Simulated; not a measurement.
Reactions of GaH4OSb, SMILES `[GaH2][O][SbH2]`.

Isolated molecules relaxed with PBE0-D4/def2-TZVP; ΔE leaves out vibrations. CCSD(T)/CBS is the MP2 limit (def2-TZVPP, def2-QZVPP) plus CCSD(T) − MP2 in def2-TZVPP, frozen cores. This one scheme is used for every species, atoms too. Functionals use def2-TZVPP. No spin–orbit coupling; open shells (•) take unrestricted orbitals. Spin–orbit coupling would lower the free atoms: a little for O; clearly for Ga. Elements past krypton have def2 core potentials. Bonds to Ga, Ge, Sb are less sure, by a few kJ/mol each and by 10 to 20 or more in all where they break to atoms, as the def2 sets lack core-valence functions. Scalar relativity is left out up to krypton. Each species was taken in one conformer, which may not be the lowest. Close contacts that the SMILES don't draw, and that count in the energies: Ga···O 2.20 Å in `O[Si](O)(O)[O][GaH2]`.

```csv
reaction,PBE-D4 (kcal/mol),B2PLYP (kcal/mol),HF/CBS(def2) (kcal/mol),CCSD(T)/CBS(def2) (kcal/mol)
`[GaH2][O][SbH2]` + CH₃SH → `C[S][SbH2]` + `[OH][GaH2]`,-11.2,-8.6,-6.8,-9.5
`[GaH2][O][SbH2]` + `O[Si](O)(O)O` → `O[Si](O)(O)[O][GaH2]` + `[OH][SbH2]`,-3.6,-2.5,-1.2,-3.9
`[GaH2][O][SbH2]` + `C[SiH](O)[Si](O)(O)O` → `C[SiH](O)[SbH2]` + `O[Si](O)(O)[O][GaH2]`,-40.1,-43.7,-46.6,-46.1
`[GaH2][O][SbH2]` + `BN` → `B[NH][GaH2]` + `[OH][SbH2]`,9.4,9.9,9.6,8.6
`[GaH2][O][SbH2]` + GeH₄ → `[GaH2][GeH3]` + `[OH][SbH2]`,8.1,11.7,13.1,10.8
`[GaH2][O][SbH2]` + `N[SiH](O)F` → `N[SiH](F)[O][SbH2]` + `[OH][GaH2]`,-2.3,-1.5,-1.4,-1.9
`[GaH2][O][SbH2]` + H₂S → `[SH][GaH2]` + `[OH][SbH2]`,-7.5,-5.2,-5.1,-5.7
`[GaH2][O][SbH2]` → Ga• + 4 H• + O• + Sb•,418.0,410.6,269.4,421.5
`[GaH2][O][SbH2]` + `[CH3][GeH3]` → `[GaH2][CH2][GeH3]` + `[OH][SbH2]`,18.9,21.5,22.9,19.1
`[GaH2][O][SbH2]` + `CC` → `C[CH2][SbH2]` + `[OH][GaH2]`,6.8,8.7,11.5,6.9
```

Largest T1 diagnostic: 0.016, for `[GaH2][O][SbH2]`.

Wall-clock times of runs on species here (3 to 15 atoms): PBE0-D4/def2-TZVPP single point (21 runs), 0.25 to 14 s each on 2 to 4 threads, plus one NVIDIA H100 GPU for 2 of the runs; PBE0-D4/def2-TZVP vibrational analysis (19 runs), 2.9 s to 4.1 min each on 2 to 4 threads, plus one NVIDIA H100 GPU for one of the runs. They ran on various AMD EPYC, Arm Neoverse and Intel Xeon processors (where recorded). Some hosts and some GPUs were shared, and the program was a development build.
